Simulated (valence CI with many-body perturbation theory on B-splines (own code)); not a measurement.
# E1 line list for Lv LXXXV

Computed by relativistic CI+MBPT: four valence electrons over a frozen Dirac-Fock core [Ar] 3d10, a basis of 11 s, 11 p, 9 d, 7 f, 5 g, 2 h, 1 i functions for each j, with the one-electron correlation potential Σ1 (screened to all orders), the two-electron term Σ2, the three-electron term Σ3, Breit, model QED; selected single and double excitations, second order for the rest (own B-spline code, finite nucleus).

The last digits are not significant, and no measured levels were compared; by estimate large intervals hold to a few tenths of a per cent, small ones and those within an open d or f shell to about a per cent. The start configuration was taken from a lighter ion of the sequence.

Lines 101 to 150 of 252 in falling wavelength, among levels below 237.57 Ry, chosen from the strongest by gf and those to the six lowest levels. Wavelengths and rates use the calculated energies. Electric multipoles are in the length gauge, E1 and E2 with the static RPA response of the core. Weak lines are less certain than strong ones. Lines between different terms over intervals too small for the method are left out, as are lines whose strength nearly cancels. The highest levels of a list are the least certain.

Levels are named by their leading jj configuration (3d3/2^4 stands for four electrons in 3d with j = 3/2), which in mixed levels can hold well under half, so a name can repeat and another be missing. Letters in brackets count levels of one name in rising energy.

```
λ vac (Å)                           Upper                   Lower   A (s⁻¹)  S (a.u.)
    12.88              (4s^2 4p3/2^2) J=0  (4s 4p1/2^2 4p3/2) J=1  2.05e+10  2.16e-05
    12.77              (4s^2 4p3/2^2) J=2  (4s 4p1/2^2 4p3/2) J=2  9.36e+09  4.81e-05
    11.57          (4s 4p1/2^2 4f5/2) J=2  (4s^2 4p1/2 4p3/2) J=2  1.09e+10  4.17e-05
    11.53          (4s 4p1/2^2 4f5/2) J=3  (4s^2 4p1/2 4p3/2) J=2  1.04e+09  5.49e-06
    11.50          (4s 4p1/2^2 4f5/2) J=2  (4s^2 4p1/2 4p3/2) J=1  1.53e+09  5.75e-06
    10.79          (4s 4p1/2^2 4f7/2) J=3  (4s^2 4p1/2 4p3/2) J=2  1.35e+09  5.85e-06
    9.277           (4p1/2^2 4p3/2^2) J=2  (4s^2 4p1/2 4d3/2) J=2  2.59e+09  5.11e-06
    8.999      (4s 4p1/2 4p3/2^2) J=2 [a]  (4s^2 4p1/2 4p3/2) J=2  5.28e+10  9.50e-05
    8.994  (4s 4p1/2 4p3/2 4d5/2) J=2 [a]  (4s^2 4p1/2 4d5/2) J=2  6.68e+12  1.20e-02
    8.983  (4s 4p1/2 4p3/2 4d3/2) J=1 [a]  (4s^2 4p1/2 4d3/2) J=2  5.72e+11  6.14e-04
    8.976  (4s 4p1/2 4p3/2 4d3/2) J=2 [a]  (4s^2 4p1/2 4d3/2) J=2  1.99e+12  3.56e-03
    8.954      (4s 4p1/2 4p3/2^2) J=2 [a]  (4s^2 4p1/2 4p3/2) J=1  1.13e+13  2.01e-02
    8.941  (4s 4p1/2 4p3/2 4d3/2) J=3 [a]  (4s^2 4p1/2 4d3/2) J=2  1.14e+12  2.81e-03
    8.896  (4s 4p1/2 4p3/2 4d5/2) J=3 [b]  (4s^2 4p1/2 4d5/2) J=3  7.56e+12  1.84e-02
    8.882          (4s 4p1/2 4p3/2^2) J=3  (4s^2 4p1/2 4p3/2) J=2  9.67e+12  2.34e-02
    8.866  (4s 4p1/2 4p3/2 4d5/2) J=4 [b]  (4s^2 4p1/2 4d5/2) J=3  8.04e+12  2.49e-02
    8.852  (4s 4p1/2 4p3/2 4d5/2) J=2 [b]  (4s^2 4p1/2 4d5/2) J=3  7.40e+12  1.27e-02
    8.840           (4p1/2^2 4p3/2^2) J=2  (4s 4p1/2^2 4p3/2) J=1  2.27e+13  3.87e-02
    8.806       (4p1/2^2 4p3/2 4d3/2) J=2  (4s 4p1/2^2 4d3/2) J=2  7.95e+12  1.34e-02
    8.803  (4s 4p1/2 4p3/2 4d5/2) J=3 [c]  (4s^2 4p1/2 4d5/2) J=2  4.37e+13  1.03e-01
    8.795  (4s 4p1/2 4p3/2 4d5/2) J=4 [c]  (4s^2 4p1/2 4d5/2) J=3  2.44e+13  7.38e-02
    8.783          (4s 4p1/2 4p3/2^2) J=0  (4s^2 4p1/2 4p3/2) J=1  2.23e+13  7.44e-03
    8.766  (4s 4p1/2 4p3/2 4d5/2) J=1 [b]  (4s^2 4p1/2 4d5/2) J=2  1.84e+13  1.83e-02
    8.763  (4s 4p1/2 4p3/2 4d3/2) J=1 [d]  (4s^2 4p1/2 4d3/2) J=1  2.84e+13  2.82e-02
    8.755  (4s 4p1/2 4p3/2 4d3/2) J=2 [b]  (4s^2 4p1/2 4d3/2) J=2  2.91e+13  4.82e-02
    8.755       (4p1/2^2 4p3/2 4d3/2) J=2  (4s 4p1/2^2 4d3/2) J=1  9.70e+12  1.61e-02
    8.751  (4s 4p1/2 4p3/2 4d3/2) J=2 [d]  (4s^2 4p1/2 4d3/2) J=1  5.12e+13  8.46e-02
    8.740           (4p1/2^2 4p3/2^2) J=0  (4s 4p1/2^2 4p3/2) J=1  4.05e+13  1.33e-02
    8.732       (4p1/2^2 4p3/2 4d3/2) J=1  (4s 4p1/2^2 4d3/2) J=2  5.85e+12  5.76e-03
    8.732  (4s 4p1/2 4p3/2 4d3/2) J=0 [b]  (4s^2 4p1/2 4d3/2) J=1  3.64e+13  1.20e-02
    8.727  (4s 4p1/2 4p3/2 4d3/2) J=3 [b]  (4s^2 4p1/2 4d3/2) J=2  2.98e+13  6.85e-02
    8.726          (4s 4p1/2^2 4p3/2) J=1      (4s^2 4p1/2^2) J=0  2.95e+13  2.90e-02
    8.725       (4p1/2^2 4p3/2 4d3/2) J=3  (4s 4p1/2^2 4d3/2) J=2  3.33e+13  7.65e-02
    8.724      (4s 4p1/2 4p3/2^2) J=1 [a]  (4s^2 4p1/2 4p3/2) J=2  6.05e+11  5.95e-04
    8.721      (4s 4p1/2 4p3/2^2) J=2 [b]  (4s^2 4p1/2 4p3/2) J=2  5.10e+13  8.35e-02
    8.713       (4p1/2^2 4p3/2 4d3/2) J=0  (4s 4p1/2^2 4d3/2) J=1  2.15e+13  7.00e-03
    8.712  (4s 4p1/2 4p3/2 4d3/2) J=1 [b]  (4s^2 4p1/2 4d3/2) J=2  2.95e+13  2.89e-02
    8.701      (4s 4p1/2 4p3/2^2) J=1 [b]  (4s^2 4p1/2 4p3/2) J=2  4.49e+13  4.38e-02
    8.696  (4s 4p1/2 4p3/2 4d5/2) J=2 [c]  (4s^2 4p1/2 4d5/2) J=3  2.89e+13  4.69e-02
    8.694  (4s 4p1/2 4p3/2 4d5/2) J=1 [c]  (4s^2 4p1/2 4d5/2) J=2  1.50e+13  1.46e-02
    8.692  (4s 4p1/2 4p3/2 4d3/2) J=2 [c]  (4s^2 4p1/2 4d3/2) J=2  4.09e+12  6.63e-03
    8.686  (4s 4p1/2 4p3/2 4d3/2) J=1 [c]  (4s^2 4p1/2 4d3/2) J=2  2.29e+13  2.22e-02
    8.686  (4s 4p1/2 4p3/2 4d5/2) J=3 [d]  (4s^2 4p1/2 4d5/2) J=3  3.15e+13  7.14e-02
    8.685  (4s 4p1/2 4p3/2 4d3/2) J=3 [c]  (4s^2 4p1/2 4d3/2) J=2  2.18e+13  4.94e-02
    8.684           (4p1/2^2 4p3/2^2) J=2  (4s 4p1/2^2 4p3/2) J=2  1.87e+13  3.02e-02
    8.683       (4p1/2^2 4p3/2 4d3/2) J=1  (4s 4p1/2^2 4d3/2) J=1  1.99e+13  1.93e-02
    8.682      (4s 4p1/2 4p3/2^2) J=1 [a]  (4s^2 4p1/2 4p3/2) J=1  4.10e+13  3.97e-02
    8.679  (4s 4p1/2 4p3/2 4d5/2) J=2 [c]  (4s^2 4p1/2 4d5/2) J=2  4.20e+12  6.78e-03
    8.679      (4s 4p1/2 4p3/2^2) J=2 [b]  (4s^2 4p1/2 4p3/2) J=1  7.25e+11  1.17e-03
    8.668  (4s 4p1/2 4p3/2 4d5/2) J=2 [d]  (4s^2 4p1/2 4d5/2) J=3  1.25e+13  2.00e-02
```

The calculation behind this needed 10 min on one thread of AMD EPYC 7571. The host was shared with other jobs, which can slow a run.
